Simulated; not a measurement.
Donor–acceptor adduct: BFH2 (SMILES BF) (first 4 atoms) with H2O (SMILES O); geometry from B3LYP-D3(BJ)/def2-TZVP, rigid monomers moved along the line of their centres of mass till B1···O5 is 1.61 Å.
(charge 0, multiplicity 1):
```xyz
7

B     -0.321     0.543     1.322
F     -0.586    -0.692     0.776
H      0.714     1.048     0.981
H     -1.281     1.233     1.531
O      0.052     0.093     2.826
H      0.797    -0.524     2.800
H     -0.696    -0.385     3.212
```

Monomers are frozen at their geometry in the pair; levels with a basis set take the counterpoise correction.

Cores are frozen in the correlated methods. CBS(a, b) extrapolates the correlation energy as X⁻³ and adds the Hartree–Fock energy of set b.

The values were computed with an electronic-structure code. Values without a source in brackets are computed.

**Question.** Predict the interaction energy from CCSD(T)/CBS(aug-cc-pVDZ, aug-cc-pVTZ).

**Answer.** -65 kJ/mol

**Question.** Estimate the interaction energy that MP2/aug-cc-pVTZ returns for this input.

**Answer.** -61 kJ/mol

**Question.** Predict the interaction energy from CCSD(T)/aug-cc-pVDZ.

**Answer.** -40 kJ/mol
